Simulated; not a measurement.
Consider the cleavage of the Si–Ge bond: `C#C[SiH2][GeH3]` + H–F → `C#C[SiH2]F` + GeH₄.

Gas-phase electronic energies from the program, PBE0-D4/def2-TZVP geometries. CBS: MP2 limit from def2 TZ/QZ plus the TZ coupled-cluster correction, frozen cores. This one scheme is used for every species. Functionals use def2-TZVPP. For Ge outer-core shells are correlated without core-valence functions, which leaves a few kJ/mol of doubt a bond. Scalar relativity is left out up to krypton.

`C#C[SiH2][GeH3]`:

Cartesian coordinates in Å:
```
C -2.250 0.788 1.338
C -1.527 0.516 0.412
Si -0.382 0.092 -0.941
Ge 1.707 -0.561 -0.007
H -2.895 1.029 2.152
H -0.965 -1.018 -1.738
H -0.211 1.277 -1.820
H 2.299 0.587 0.824
H 1.522 -1.786 0.903
H 2.702 -0.924 -1.123
```

H–F:

Cartesian coordinates in Å:
```
F 0.342 -0.067 0.300
H -0.342 0.067 -0.300
```

`C#C[SiH2]F`:

Cartesian coordinates in Å:
```
C 1.415 -0.818 1.090
C 0.545 -0.317 0.423
Si -0.735 0.456 -0.609
F -2.173 0.072 -0.035
H 2.182 -1.262 1.683
H -0.596 1.927 -0.560
H -0.638 -0.057 -1.992
```

GeH₄:

Z-matrix (Å, degrees):
```
Ge
H 1 1.534
H 1 1.534 2 109.5
H 1 1.534 2 109.5 3 -120.0
H 1 1.534 2 109.5 3 120.0
```

| level | ΔE (kcal/mol) |
| --- | --- |
| B97M-V | -30.5 |
| CAM-B3LYP-D4 | -30.4 |
| ωB97X-V | -28.6 |
| MP2/CBS(def2) | -27.4 |

**Question.** What does CCSD(T)/CBS give? (Best estimate.)

**Answer.** The calculation gave: -27.1 kcal/mol. The listed levels differ from it by -3.4, -3.3, -1.5, -0.3 kcal/mol.

Largest T1 diagnostic among the species: 0.013.

From PBE to PBE0 (25 % exact exchange), in def2-TZVPP and without D4, ΔE moves by −0.9 kcal/mol. In def2-TZVPP, CCSD(T) changes the Hartree–Fock value by +7.7 kcal/mol (the triples alone add +1.0 kcal/mol) and MP2 changes it by +7.5 kcal/mol. The D4 term adds +2.0 kcal/mol with B3LYP and +1.1 kcal/mol with PBE0; it sums over pairs of atoms, weighted by their polarisabilities, and B3LYP, whose exchange is more repulsive, gets the larger term.

B3LYP here is the variant with VWN-RPA as its local correlation; programs differ in this.

CCSD(T)/CBS has its own doubt, a few kJ/mol and more with outer-core shells, so smaller differences from it don't rank the levels.

Wall-clock times of runs on species here (2 to 10 atoms): PBE0-D4/def2-TZVPP single point (4 runs), 0.15 to 4.7 s each; CAM-B3LYP-D4/def2-TZVPP single point (4 runs), 0.2 to 3.8 s each; B97M-V/def2-TZVPP single point (4 runs), 0.45 to 7.5 s each; wB97X-V/def2-TZVPP single point (4 runs), 0.4 to 12 s each; CCSD(T)/def2-TZVPP single point (4 runs), 0.25 s to 3.1 min each; PBE0-D4/def2-TZVP vibrational analysis (4 runs), 1.2 s to 4.4 min each. They ran on 2 to 4 threads of Arm Neoverse N1 (where recorded). Some hosts were shared with other jobs. The program was a development build.
